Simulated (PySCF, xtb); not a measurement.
Al(Cl)3(NH3) (AlCl₃H₃N), SMILES N.[Cl][Al]([Cl])[Cl] (of its parts, which are bonded in the computed structure), neutral, multiplicity 1.

Harmonic wavenumbers (cm⁻¹) from GFN2-xTB in xtb at its own minimum, in rising order: 95, 96, 101, 124, 124, 183, 323, 378, 435, 435, 572, 572, 1220, 1477, 1477, 3391, 3397, 3398.

What does PBE-D3(BJ)/def2-SVP in PySCF 2.14.0 give at its own minimum? (An estimate is asked for; the answer gives what the named calculation found.)

113, 118, 118, 150, 150, 192, 368, 478, 527, 527, 661, 661, 1171, 1562, 1562, 3364, 3492, 3492. Paired by order, the mean absolute difference is 59 cm⁻¹ and the zero-point energies are 25.4 and 26.7 kcal/mol.
